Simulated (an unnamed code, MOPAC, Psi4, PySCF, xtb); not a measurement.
Complex: GeH4 (SMILES [GeH4]) (first 5 atoms) with CH6Si (SMILES C[SiH3]); geometry from B3LYP-D3(BJ)/def2-TZVP.
(charge 0, multiplicity 1):
```csv
atom,x (Å),y (Å),z (Å)
Ge,0.1870,-0.1501,0.2054
H,0.7029,-1.1953,1.2046
H,0.8688,-0.3583,-1.1547
H,0.4969,1.2577,0.7319
H,-1.3327,-0.3117,0.0450
C,-1.2805,0.3308,3.9096
Si,0.4707,-0.0694,4.4523
H,-1.4430,1.4097,3.8847
H,-2.0057,-0.1043,4.5997
H,-1.4884,-0.0651,2.9145
H,1.4607,0.5862,3.5652
H,0.7077,-1.5328,4.4161
H,0.7007,0.4073,5.8383
```

```tsv
level	interaction energy (kJ/mol)	minus MP2/CBS(def2-SVPD, def2-TZVPPD) + ΔCCSD(T)/def2-SVPD	cost
GFN-FF	-4.7	-0.9	-
PM3	2.7	6.6	-
HF/STO-3G (no counterpoise)	3.6	7.4	-
HF/3-21G (no counterpoise)	-0.4	3.5	-
HF/def2-SVPD	5.5	9.3	-
revPBE/def2-TZVPPD	5.9	9.7	×1
r2SCAN/def2-TZVPPD	-1.6	2.2	×2
r2SCAN-D4/def2-TZVPPD	-3.9	0.0	×2
B3LYP-D3(BJ)/def2-TZVPPD	-6.1	-2.2	×2
BHLYP-D3(BJ)/def2-TZVPPD	-5.6	-1.8	×2
BHLYP-D4/def2-TZVPPD	-5.9	-2.0	×2
M06-2X/6-31G* (no counterpoise)	-5.6	-1.7	-
M06-2X/def2-TZVPPD	-4.9	-1.0	-
CAM-B3LYP-D3(BJ)/def2-TZVPPD	-5.3	-1.4	×2
CAM-B3LYP-D4/def2-TZVPPD	-4.9	-1.0	×2
wB97X-V/def2-TZVPPD	-4.7	-0.9	×4
B2PLYP-D3(BJ)/def2-TZVPPD	-4.3	-0.4	×3
MP2/def2-TZVPPD	-3.3	0.6	×0.9
MP2/CBS(def2-SVPD, def2-TZVPPD) + ΔCCSD(T)/def2-SVPD	-3.9	0.0	×7
SAPT0/aug-cc-pVDZ	-3.7	0.2	-
```

 The comparison column counts from a level with limits of its own.

The rows run from -6.1 (B3LYP-D3(BJ)/def2-TZVPPD) to 5.9 kJ/mol (revPBE/def2-TZVPPD). The dispersion term adds -2.2 in r2SCAN-D4. The 4 functionals in def2-TZVPPD without D3 or D4 span 10.8, from M06-2X to revPBE.

Counterpoise-corrected where a basis set is named; no monomer relaxation. Rows marked so take none.

Frozen-core correlation. Filled d and f shells under p-block atoms count as core. CBS(a, b) extrapolates the correlation energy as X⁻³ and adds the Hartree–Fock energy of set b. Rows in 3-21G, 6-31G*, STO-3G carry no dispersion term and start afresh at each structure (6-31G* with six Cartesian d functions); the Pople sets are all-electron and without relativity. The state reached by PM3 isn't checked.

Run with the unnamed code with Gaussian orbitals; MOPAC for PM3 (differences of heats of formation); Psi4 for SAPT; PySCF for 3-21G rows, 6-31G* rows, M06-2X, STO-3G rows, the dispersion terms; xtb for the GFN methods. Each number belongs to the level named beside it.

Costs are rough ratios of core time to PBE/def2-TZVPPD (about 11 s over the structures, on one shared machine); a dash marks a level with no comparable run of its own.
